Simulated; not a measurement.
Consider the formal exchange of groups at a C–Sn bond: `[CH3][Sn]([OH])([Cl])[Cl]` + `[CH3][Mg][Cl]` → `C[CH2][Mg][Cl]` + `[OH][SnH]([Cl])[Cl]`.

Gas-phase electronic energies from the program, PBE0-D4/def2-TZVP geometries. CBS: MP2 limit from def2 TZ/QZ plus the TZ coupled-cluster correction, frozen cores. Functionals use def2-TZVPP. def2 core potentials past Kr. For Mg, Sn outer-core shells are correlated without core-valence functions, which leaves a few kJ/mol of doubt a bond. One conformer a species, not always the lowest.

`[CH3][Sn]([OH])([Cl])[Cl]`:

```xyz
9

C     1.210    0.439    0.808
Sn   -0.486   -0.358   -0.159
O    -0.970    0.761   -1.672
Cl   -0.146   -2.509   -0.956
Cl   -2.338   -0.500    1.231
H     0.951    1.414    1.217
H     1.510   -0.237    1.607
H     2.011    0.537    0.076
H    -1.743    0.452   -2.152
```

`[CH3][Mg][Cl]`:

```xyz
6

C     0.056    0.051    0.851
Mg   -0.080   -0.072   -1.207
Cl   -0.224   -0.202   -3.391
H     1.061   -0.202    1.201
H    -0.642   -0.635    1.339
H    -0.171    1.059    1.207
```

`C[CH2][Mg][Cl]`:

```xyz
9

C     0.876   -0.677   -0.513
C    -0.561   -0.208   -0.284
Mg   -0.826    1.308    1.124
Cl   -1.099    2.904    2.606
H     1.331   -1.074    0.400
H     0.937   -1.472   -1.265
H     1.524    0.133   -0.860
H    -0.995    0.141   -1.229
H    -1.186   -1.056    0.021
```

`[OH][SnH]([Cl])[Cl]`:

Cartesian coordinates in Å:
```
O -0.576 1.469 0.165
Sn -0.169 -0.393 -0.187
Cl 0.319 -1.423 1.823
Cl 1.772 -0.488 -1.436
H 0.133 1.943 0.609
H -1.479 -1.108 -0.974
```

```csv
level,ΔE (kJ/mol)
PBE-D4,68.3
PBE0-D4,68.2
CAM-B3LYP-D4,68.5
r2SCAN,72.1
CAM-B3LYP,66.4
MP2/def2-TZVPP,77.9
CCSD/def2-TZVPP,70.5
SCS-MP2/def2-QZVPP,74.6
```

Question: What does CCSD(T)/CBS give? (Estimate.)

Answer: Computed: +75.2 kJ/mol. The listed levels differ from it by -6.9, -7.0, -6.7, -3.1, -8.8, 2.7, -4.7, -0.6 kJ/mol.

Largest T1 diagnostic among the species: 0.012.

Leaving LDA and LC-ωPBE aside and taking each functional with its dispersion term where it has one, the values, not all of them listed here, spread over 7.7 kJ/mol, from B97M-V to r2SCAN-D4. LDA lies −4.5 kJ/mol from PBE without D4. In def2-TZVPP, CCSD(T) changes the Hartree–Fock value by +8.3 kJ/mol (the triples alone add +1.5 kJ/mol) and MP2 changes it by +14.2 kJ/mol.

CCSD(T)/CBS has its own doubt, a few kJ/mol and more with outer-core shells, so smaller differences from it don't rank the levels.

Wall times of runs on species here (6 to 9 atoms): LC-wPBE/def2-TZVPP single point (3 runs), 0.75 to 3.7 s each on 2 to 4 threads; PBE0-D4/def2-TZVPP single point (4 runs), 0.75 to 5.5 s each on 2 to 4 threads; r2SCAN-D4/def2-TZVPP single point (4 runs), 1.4 to 6.5 s each on 2 to 4 threads; MP2/def2-QZVPP single point (2 runs), 10 to 19 s each on 4 threads; CCSD(T)/def2-TZVPP single point (4 runs), 5.5 s to 4.7 min each on 2 to 4 threads, plus one NVIDIA H100 GPU for one of the runs; PBE0-D4/def2-TZVP vibrational analysis (3 runs), 18 s to 2.9 min each on 4 threads. The processor was Arm Neoverse V2 (where recorded). Some hosts and some GPUs were shared, and the program was a development build.
